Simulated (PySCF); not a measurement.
PySCF input (BP86/def2-TZVPD):

```python
from pyscf import gto, scf, dft

mol = gto.M(
    atom='''
    Tl   -0.00000000   -0.00000000   -0.45908937
    Cl    0.00000000    0.00000000    2.18742580
    ''',
    basis='def2-tzvpd',
    ecp='def2-tzvp',
    charge=1,
    spin=1,
    symmetry='C2v',
    verbose=4,
)

mf = dft.UKS(mol, xc='bp86').density_fit(auxbasis='def2-universal-jkfit')
mf.grids.level = 3
mf.conv_tol = 1e-9
mf.max_cycle = 100
mf.max_memory = 1500
mf.kernel()
if not mf.converged:
    mf = mf.newton()
    mf.kernel(mf.make_rdm1())
mf.analyze()
```

Output:

```
ECP def2-tzvp not found for  Cl
PySCF version 2.14.0

[INPUT] verbose = 4
[INPUT] num. atoms = 2
[INPUT] num. electrons = 37
[INPUT] charge = 1
[INPUT] spin (= nelec alpha-beta = 2S) = 1
[INPUT] symmetry C2v subgroup None
[INPUT] Mole.unit = angstrom
[INPUT] Symbol           X                Y                Z      unit          X                Y                Z       unit  Magmom
[INPUT]  1 Tl     0.000000000000   0.000000000000  -0.459089370000 AA    0.000000000000   0.000000000000  -0.867553175999 Bohr   0.0
[INPUT]  2 Cl     0.000000000000   0.000000000000   2.187425800000 AA    0.000000000000   0.000000000000   4.133635679808 Bohr   0.0

nuclear repulsion = 71.383027174728
point group symmetry = Coov, use subgroup C2v
symmetry origin: [ 0.00000000e+00  0.00000000e+00 -7.13468026e-09]
symmetry axis x: [1. 0. 0.]
symmetry axis y: [0. 1. 0.]
symmetry axis z: [0. 0. 1.]
num. orbitals of irrep A1 = 44
num. orbitals of irrep A2 = 10
num. orbitals of irrep B1 = 24
num. orbitals of irrep B2 = 24
number of shells = 34
number of NR pGTOs = 169
number of NR cGTOs = 102
basis = def2-tzvpd
ecp = def2-tzvp

******** <class 'pyscf.df.df_jk.DFSymAdaptedUKS'> ********
method = DFSymAdaptedUKS
initial guess = minao
damping factor = 0
level_shift factor = 0
DIIS = <class 'pyscf.scf.diis.CDIIS'>
diis_start_cycle = 1
diis_space = 8
diis_damp = 0
SCF conv_tol = 1e-09
SCF conv_tol_grad = None
SCF max_cycles = 100
direct_scf = False
number electrons alpha = 19  beta = 18
XC library pyscf.dft.libxc version 7.1.2
    S. Lehtola, C. Steigemann, M. J. T. Oliveira, and M. A. L. Marques,  SoftwareX 7, 1–5 (2018)
XC functionals = bp86
    A. D. Becke,  Phys. Rev. A 38, 3098 (1988)
    J. P. Perdew,  Phys. Rev. B 33, 8822 (1986)
    J. P. Perdew,  Phys. Rev. B 34, 7406–7406 (1986)
radial grids:
    Treutler-Ahlrichs [JCP 102, 346 (1995); DOI:10.1063/1.469408] (M4) radial grids

becke partition: Becke, JCP 88, 2547 (1988); DOI:10.1063/1.454033
pruning grids: <function nwchem_prune>
grids dens level: 3
symmetrized grids: C2v
atomic radii adjust function: <function treutler_atomic_radii_adjust>
small_rho_cutoff = 0
Freeze 0 electrons in irreps []
[...]
beta  HOMO (B1) = -0.492607582568455  LUMO (A1) = -0.48368172350132
  HOMO = -0.492607582568  LUMO = -0.483681723501  gap/eV = 0.24288
Extra cycle  E= -632.644304377019  delta_E= 9.44e-12  |g|= 4.38e-06  |ddm|= 1.15e-05
converged SCF energy = -632.644304377019  <S^2> = 0.75344764  2S+1 = 2.0034447
**** SCF Summaries ****
Total Energy =                        -632.644304377018557
Nuclear Repulsion Energy =              71.383027174728042
One-electron Energy =                -1070.309224225198477
Two-electron Energy =                  366.281892673451978
Two-electron Coulomb Energy =          409.403966577828726
DFT Exchange-Correlation Energy =      -43.122073904376734
HOMO-LUMO gap [eV] =                     0.242884996635935
Wave-function symmetry = A1
alpha occupancy for each irrep:     A1   A2   B1   B2
                                    10    1    4    4
beta  occupancy for each irrep:     A1   A2   B1   B2
                                     9    1    4    4
**** MO energy ****
alpha MO #1 (A1 #1), energy= -100.956951409658 occ= 1
alpha MO #2 (A1 #2), energy= -9.41800036701119 occ= 1
alpha MO #3 (A1 #3), energy= -7.24890070186109 occ= 1
alpha MO #4 (B2 #1), energy= -7.22862524340363 occ= 1
alpha MO #5 (B1 #1), energy= -7.22862523921054 occ= 1
alpha MO #6 (A1 #4), energy= -5.11701258408993 occ= 1
alpha MO #7 (B1 #2), energy= -3.12592251561818 occ= 1
alpha MO #8 (B2 #2), energy= -3.12592251574382 occ= 1
alpha MO #9 (A1 #5), energy= -3.12587971689359 occ= 1
alpha MO #10 (A1 #6), energy= -0.968605469357234 occ= 1
alpha MO #11 (B1 #3), energy= -0.851012807141085 occ= 1
alpha MO #12 (B2 #3), energy= -0.851012807404268 occ= 1
alpha MO #13 (A1 #7), energy= -0.850859942220571 occ= 1
alpha MO #14 (A2 #1), energy= -0.850095208159233 occ= 1
alpha MO #15 (A1 #8), energy= -0.850095026337132 occ= 1
alpha MO #16 (A1 #9), energy= -0.63499254556616 occ= 1
alpha MO #17 (A1 #10), energy= -0.530812377794139 occ= 1
alpha MO #18 (B2 #4), energy= -0.503049883149369 occ= 1
alpha MO #19 (B1 #4), energy= -0.503049877547435 occ= 1
alpha MO #20 (B2 #5), energy= -0.306398123709796 occ= 0
alpha MO #21 (B1 #5), energy= -0.306398121369827 occ= 0
alpha MO #22 (A1 #11), energy= -0.262134682287895 occ= 0
alpha MO #23 (A1 #12), energy= -0.140920923461206 occ= 0
alpha MO #24 (A1 #13), energy= -0.0906743411592886 occ= 0
alpha MO #25 (A1 #14), energy= -0.0890723184271168 occ= 0
alpha MO #26 (A2 #2), energy= -0.0890647317301476 occ= 0
alpha MO #27 (B2 #6), energy= -0.0815071164668078 occ= 0
alpha MO #28 (B1 #6), energy= -0.0815071148142694 occ= 0
alpha MO #29 (B2 #7), energy= -0.0769488203595104 occ= 0
alpha MO #30 (B1 #7), energy= -0.076948818558266 occ= 0
alpha MO #31 (A1 #15), energy= -0.0768713246667142 occ= 0
alpha MO #32 (A1 #16), energy= -0.0454933113842621 occ= 0
alpha MO #33 (B2 #8), energy= -0.0324379372276447 occ= 0
alpha MO #34 (B1 #8), energy= -0.0324379350241584 occ= 0
alpha MO #35 (A1 #17), energy= 0.00261503390896767 occ= 0
alpha MO #36 (A2 #3), energy= 0.00261883773243943 occ= 0
alpha MO #37 (B2 #9), energy= 0.014410341571871 occ= 0
alpha MO #38 (B1 #9), energy= 0.014410344111023 occ= 0
alpha MO #39 (A1 #18), energy= 0.0312496795382063 occ= 0
alpha MO #40 (A1 #19), energy= 0.0549854012183605 occ= 0
alpha MO #41 (A2 #4), energy= 0.054990766678944 occ= 0
alpha MO #42 (A1 #20), energy= 0.0686304252713261 occ= 0
alpha MO #43 (A1 #21), energy= 0.0903109626369299 occ= 0
alpha MO #44 (B2 #10), energy= 0.0980158587365612 occ= 0
alpha MO #45 (B1 #10), energy= 0.0980158608473234 occ= 0
alpha MO #46 (A1 #22), energy= 0.131930295140644 occ= 0
alpha MO #47 (B2 #11), energy= 0.270163389849944 occ= 0
alpha MO #48 (B1 #11), energy= 0.270163394429179 occ= 0
alpha MO #49 (A1 #23), energy= 0.292348396677444 occ= 0
alpha MO #50 (B2 #12), energy= 0.341416924304493 occ= 0
alpha MO #51 (B1 #12), energy= 0.341416926218149 occ= 0
alpha MO #52 (A1 #24), energy= 0.355250043598429 occ= 0
alpha MO #53 (A2 #5), energy= 0.355250962017342 occ= 0
alpha MO #54 (B2 #13), energy= 0.371176067110261 occ= 0
alpha MO #55 (B1 #13), energy= 0.371176070969331 occ= 0
alpha MO #56 (A1 #25), energy= 0.382772948180413 occ= 0
alpha MO #57 (B1 #14), energy= 0.40041304172145 occ= 0
alpha MO #58 (B2 #14), energy= 0.400413041721429 occ= 0
alpha MO #59 (A1 #26), energy= 0.418655070690101 occ= 0
alpha MO #60 (A2 #6), energy= 0.418655169613018 occ= 0
alpha MO #61 (A1 #27), energy= 0.486920572014443 occ= 0
alpha MO #62 (B2 #15), energy= 0.507847392358958 occ= 0
alpha MO #63 (B1 #15), energy= 0.507847395506445 occ= 0
alpha MO #64 (A1 #28), energy= 0.583974192932803 occ= 0
alpha MO #65 (A1 #29), energy= 0.634766033487919 occ= 0
alpha MO #66 (A2 #7), energy= 0.634766988771711 occ= 0
alpha MO #67 (B2 #16), energy= 0.64409470864463 occ= 0
alpha MO #68 (B1 #16), energy= 0.644094710141031 occ= 0
alpha MO #69 (A1 #30), energy= 0.659208496549264 occ= 0
alpha MO #70 (A1 #31), energy= 0.92188885215262 occ= 0
alpha MO #71 (A2 #8), energy= 1.60990067697388 occ= 0
alpha MO #72 (A1 #32), energy= 1.60993627174811 occ= 0
alpha MO #73 (B2 #17), energy= 1.6133128121146 occ= 0
alpha MO #74 (B1 #17), energy= 1.61331281584832 occ= 0
alpha MO #75 (A1 #33), energy= 1.67487562330875 occ= 0
alpha MO #76 (B2 #18), energy= 1.69644735678924 occ= 0
alpha MO #77 (B1 #18), energy= 1.69644735990585 occ= 0
alpha MO #78 (A1 #34), energy= 1.70941686988365 occ= 0
alpha MO #79 (A2 #9), energy= 1.70941813319868 occ= 0
alpha MO #80 (B1 #19), energy= 1.74460037593835 occ= 0
alpha MO #81 (B2 #19), energy= 1.74460037593831 occ= 0
alpha MO #82 (B1 #20), energy= 1.79518618013564 occ= 0
alpha MO #83 (B2 #20), energy= 1.7951861801335 occ= 0
alpha MO #84 (A1 #35), energy= 1.80306731448256 occ= 0
alpha MO #85 (A1 #36), energy= 1.81588731805143 occ= 0
alpha MO #86 (A2 #10), energy= 1.81588928463705 occ= 0
alpha MO #87 (B2 #21), energy= 1.97442402320046 occ= 0
alpha MO #88 (B1 #21), energy= 1.97442402581851 occ= 0
alpha MO #89 (B2 #22), energy= 2.01481858095737 occ= 0
alpha MO #90 (B1 #22), energy= 2.01481858643848 occ= 0
alpha MO #91 (A1 #37), energy= 2.08276033923985 occ= 0
alpha MO #92 (A1 #38), energy= 2.16195465261114 occ= 0
alpha MO #93 (A1 #39), energy= 2.42922865369624 occ= 0
alpha MO #94 (B2 #23), energy= 10.3286425507138 occ= 0
alpha MO #95 (B1 #23), energy= 10.3286425562678 occ= 0
alpha MO #96 (A1 #40), energy= 10.4666158479254 occ= 0
alpha MO #97 (A1 #41), energy= 24.5409455672193 occ= 0
alpha MO #98 (A1 #42), energy= 34.5358116198496 occ= 0
alpha MO #99 (B1 #24), energy= 35.5109299818721 occ= 0
alpha MO #100 (B2 #24), energy= 35.5109299815221 occ= 0
alpha MO #101 (A1 #43), energy= 35.5884580183947 occ= 0
alpha MO #102 (A1 #44), energy= 129.233196826598 occ= 0
```
